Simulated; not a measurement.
Values are calculated unless marked as measured or tabulated.
Task: These are the eigenvalues of the occupied orbitals of an atom or ion with whole-number occupations (hartree). Code: a radial shooting solver on a logarithmic mesh with Libxc functionals. Model: scalar-relativistic Kohn-Sham, PBE, spin-unpolarised, spherical densities, point nucleus.

1s: -4992.135
2s: -956.8681
2p: -774.4023
3s: -246.5463
3p: -196.6982
3d: -157.9692
4s: -65.23867
4p: -49.02060
4d: -34.27437
4f: -19.17189
5s: -15.03309
5p: -9.87793
5d: -4.88927
6s: -2.31405
6p: -1.13187
5f: -0.39277
7s: -0.34369

Which element is it, and in what charge state? The configuration may be excited.

Result: Z = 98, californium, charge +1: Cf+ in [Rn] 5f10 7s1. The list shows which subshells hold electrons but not how many an open one holds; the 1s level, -4992.1 hartree, gives Z - s = 99.9 by -(Z - s)^2/2, which with screening and relativity narrows Z to a few neighbours, and the depths of the outer levels then fix element, charge and occupations together.

Cost: the run behind this needed 0.23 s of wall time on one thread (processor not recorded).
